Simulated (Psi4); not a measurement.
Cl₅Nb, charge -1, doublet, at a GFN2-xTB geometry of the parent state (such geometries of metal compounds can be far from the true shape) (a state made from the parent by changing its charge; the spin is typed, not shown lowest) (core potentials on Nb) (a gas-phase anion, which may not be bound at this level).

The Psi4 input:
```
memory 2 GB

molecule mol {
-1 2
  Nb    0.000000    0.000000    0.000000
  Cl    1.857890   -0.395840   -1.218984
  Cl    0.992610   -0.983746    1.832318
  Cl   -0.992610    0.983746   -1.832318
  Cl   -1.652178   -1.536142    0.070291
  Cl   -0.205712    1.931982    1.148693
}

set basis def2-svp
set reference uks

energy('b3lyp')
print_variables()
```

Problem. Give the total energy at the level B3LYP/def2-SVP in Psi4.

Solution. -2357.710117 Ha

Problem. What <S^2> does B3LYP/def2-SVP give?

Solution. 0.753

Problem. Estimate the number of basis functions that B3LYP/def2-SVP returns for this input.

Solution. 121

Problem. Give the nuclear repulsion energy at the level B3LYP/def2-SVP.

Solution. 691.9496 Eh

A gas-phase anion may not be bound at this level; its values then depend on the basis.

These values belong to the state on which the SCF converged, which isn't shown to be the lowest.
